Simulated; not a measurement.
All-electron atom: Tc+ in [Kr] 4d5 5s1.

All-electron calculation, Dirac Kohn-Sham, PBE, spin-unpolarised, spherical densities, finite nucleus; open shells fill j = l - 1/2 first; Fermi nuclear charge, rms radius 4.4112 fm. Program: a radial shooting solver on a logarithmic mesh with Libxc functionals.

Energy parts (hartree):
| part | energy |
|---|---|
| total | -4285.92824 |
| kinetic | 4451.95338 |
| electron-nucleus | -10345.48560 |
| Hartree | 1735.89002 |
| exchange-correlation | -128.28604 |

Orbitals (lengths in bohr, moments of r in powers of bohr; r(90%) holds 90 % of the orbital's charge):
orbital  occ.  eigenvalue (hartree)  r(90%)  small-component weight
1s1/2       2             -766.7719  0.0614                2.46e-02
2s1/2       2             -109.6048   0.231                5.07e-03
2p1/2       2             -101.0902   0.208                5.08e-03
2p3/2       4             -96.74446   0.214                4.91e-03
3s1/2       2             -19.31715   0.613                1.37e-03
3p1/2       2             -16.04479   0.618                1.31e-03
3p3/2       4             -15.31812   0.633                1.27e-03
3d3/2       4              -9.53007   0.633                1.15e-03
3d5/2       6              -9.39040   0.638                1.14e-03
4s1/2       2              -2.96870    1.54                3.19e-04
4p1/2       2              -2.01409    1.71                2.70e-04
4p3/2       4              -1.90601    1.75                2.59e-04
4d3/2       4              -0.52174    2.66                1.40e-04
4d5/2       1              -0.51092    2.69                1.37e-04
5s1/2       1              -0.41784    4.47                4.34e-05

The highest occupied level is 5s1/2 at -11.370 eV. For comparison, the ionisation energy in NIST's Atomic Spectra Database is 15.260 eV (semi-empirical). In exact Kohn-Sham theory the highest level is minus the ionisation energy, but local and semilocal functionals leave it too shallow, through self-interaction and a potential that decays too fast; potentials with the right tail come closer. Summed over all electrons, <r^2> = 42.97 bohr^2, which gives a Langevin (diamagnetic) susceptibility term of -34 x 10^-6 cm^3/mol. The electron density at the nucleus is 1.002e+05 e/bohr^3.

Beside tabulated values, note that spin-unpolarised runs miss the spin-polarisation part of the exchange energy of open shells.

Time and hardware: the run behind this needed 0.12 s (wall time) on one thread of Intel Xeon Platinum 8488C. The host was shared with other jobs.
